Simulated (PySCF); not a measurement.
Work out the structure from these simulated measurements.

Formula: C3H12GaP.

| Property | Result |
| --- | --- |
| Polarisability | 98.1 au [wB97X-D/def2-SVPD] |
| NMR, other nuclei | isotropic shieldings of nuclei other than C and H, by class: 510 (1 P), 1280 (1 Ga) ppm [GIAO B3LYP/pcSseg-1 (pcSseg-2 on Ga)] |
| Triplet | lowest triplet excitation (Tamm–Dancoff): 6.36 eV [TDA wB97X-D/def2-SVPD] |
| XPS | P2p3/2 137.6, C1s 289.0 (×3), P1s 2151.2 eV [ΔSCF SCAN, pcX-2 on the ionised atom, pcseg-1 elsewhere, spin-free X2C, 2p3/2 from a spin–orbit splitting computed afterwards within the 2p shell] |
| Rotational structure | rotational constants A, B, C: 2.516, 1.614, 1.611 GHz [PBE0-D3(BJ)/def2-SVP] |
| 1H NMR | chemical shifts (computed TMS as zero) by class: 2.88 (3 H), -0.27 (9 H) ppm [GIAO B3LYP/pcSseg-1 (pcSseg-2 on Ga)] |
| UV, strongest line | among the 15 lowest singlet transitions: S11 at 7.52 eV (165 nm, f = 0.168) [TDDFT wB97X-D/def2-SVPD] |
| 13C NMR | chemical shifts (computed TMS as zero) by class: -6.4 (3 C) ppm [GIAO B3LYP/pcSseg-1 (pcSseg-2 on Ga)] |
| UV, first state | lowest singlet excitation: 6.60 eV (188 nm, f = 0.069) [TDDFT wB97X-D/def2-SVPD] |
| Dipole | 3.25 D [wB97X-D/def2-SVPD] |

The electronic properties come from PySCF, for the isolated species, density fitting. Levels stand in brackets. Geometry: PBE0-D3(BJ)/def2-SVP; no solvent, vibrations or thermal averaging. The calculation (core ionisation apart) is non-relativistic and has no spin–orbit coupling, an omission that weighs most on gallium. NMR classes are plain means over equivalent atoms (diastereotopic ones count apart unless rotation or inversion swaps them), as if these changed places fast.

Q: What is the compound? Reason from the data.

A: 3 carbons fall into 1 class: carbon bonded to Ga and 3 H (-6.4 ppm, 3 C). Hydrogen classes from least to most shielded: 3 H on a phosphorus bonded to Ga and 3 H (2.88 ppm), 9 H on 3 like atoms (carbon bonded to Ga and 3 H) (-0.27 ppm). The other shieldings belong to: 510 ppm, phosphorus bonded to Ga and 3 H; 1280 ppm, gallium bonded to 3 C and P. The core levels belong to: P2p3/2 137.6 eV, phosphorus bonded to Ga and 3 H; C1s 289.0 eV, carbon bonded to Ga and 3 H; P1s 2151.2 eV, phosphorus bonded to Ga and 3 H. One atom of each topological class was ionised and stands for its class. No core level of Ga was computed. By its constants the optimised geometry is a nearly prolate symmetric top. Structure: Ga(PH3)Me3 (`[CH3][Ga]([CH3])([CH3])<-[PH3]`). The assignments are read from this structure; whether some other isomer fits the data as well wasn't checked. NMR values of atoms bound to Ga lack the spin–orbit term that these neighbours bring.

Timing: 4 timed runs behind this (inputs of 17 atoms) took 24 to 73 s of wall time each, on one thread of Intel Xeon Platinum 8488C. For example: B3LYP/pcSseg-1 Ga:pcSseg-2 NMR shielding, 24 s; TDDFT wB97X-D/def2-SVPD, 51 s; PBE0-D3(BJ)/def2-SVP geometry optimisation, 73 s. This isn't a like-for-like benchmark. The hosts were shared, so the times are rough.
